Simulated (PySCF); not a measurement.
## Substituent chemical shifts

Parent skeleton `[O:1]1[SiH2:2][O:3][SiH2:4][O:5][SiH2:6]1`; one hydrogen on atom 2 is replaced by X. Hydrogens on one atom are averaged.

[PySCF 2.14.0 with density-fitted response routines: geometry from PBE0-D3(BJ)/def2-SVP; GIAO PBE0/pcSseg-1 shieldings; in vacuum; rapidly exchanging positions averaged; non-relativistic; single conformer]

Scale: 17O (334.56 ppm) vs H2O; 29Si (351.99 ppm) and 1H (31.27 ppm) vs TMS (reference shieldings calculated alike).

Parent (X = H): O1/O3 84.0, Si2 -32.8, Si4/Si6 -32.8, O5 84.0, H(Si2) 5.22, H(Si4)/H(Si6) 5.22 ppm. Effects are Δδ = δ(X) − δ(H), positive for deshielding.

**Question.** Order these by the shift of Si2, most shielded first.
A. X = CCl3
B. X = CH=NMe
C. X = CN
D. X = C(S)CH3
E. X = BH2

**Answer.** D (-37.9 ppm), C (-33.5 ppm), A (-18.5 ppm), B (-6.1 ppm), E (+5.3 ppm).

**Question.** Order these by the shift of O1/O3, most shielded first.
A. X = CCl3
B. X = C(S)CH3
C. X = BH2
D. X = CN

**Answer.** C (+2.7 ppm), A (+7.0 ppm), D (+9.7 ppm), B (+13.1 ppm).

Experimental scales use liquid or dissolved standards, which lie at an offset from isolated H2O (liquid H2O: subtract about 36 ppm).

Cost: 6 timed runs behind this (PBE0/pcSseg-1 NMR shielding; inputs of 12 to 18 atoms) took 22 to 91 s of wall time each (median 71 s), on one thread of various Arm Neoverse and Intel Xeon processors (where recorded). Some hosts were shared with other jobs.
